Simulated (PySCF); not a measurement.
# Nuclear repulsion and electron count by hand

System: ClCrO₂ (SMILES [O]=[Cr+](=[O])[Cl]), charge +1, singlet, geometry from GFN2-xTB (such geometries of metal compounds can be far from the true shape) (the multiplicity is a formal guess). Level: DF-HF/def2-TZVPD (PySCF). Sums are taken with unrounded values, so a last digit can differ.

Coordinates (Å):

```
atom         x         y         z
----  --------  --------  --------
Cr1    0.30551  -0.01734   0.39440
O2     1.49897  -0.68849  -0.32476
O3    -0.54285  -0.99268   1.24351
Cl4   -0.88125   0.81562  -0.98915
```

Task: Work out the nuclear repulsion energy and the numbers of alpha and beta electrons.

Result: In atomic units each pair adds Z_i Z_j / r_ij, with r in bohr (1 bohr = 0.529177 Å).
| pair | r (Å) | r (bohr) | Z_i Z_j | term (Eh) |
|---|---|---|---|---|
| Cr1-O2 | 1.5466 | 2.9227 | 192 | 65.6937 |
| Cr1-O3 | 1.5466 | 2.9227 | 192 | 65.6937 |
| Cr1-Cl4 | 2.0041 | 3.7872 | 408 | 107.7307 |
| O2-O3 | 2.5925 | 4.8991 | 64 | 13.0636 |
| O2-Cl4 | 2.8930 | 5.4669 | 136 | 24.8769 |
| O3-Cl4 | 2.8930 | 5.4669 | 136 | 24.8769 |
The sum is 301.9355 Eh; PySCF gives 301.9355 Eh. The atomic numbers add up to 57, so at charge +1 there are 56 electrons; multiplicity 1 means 0 unpaired, so 28 alpha and 28 beta.
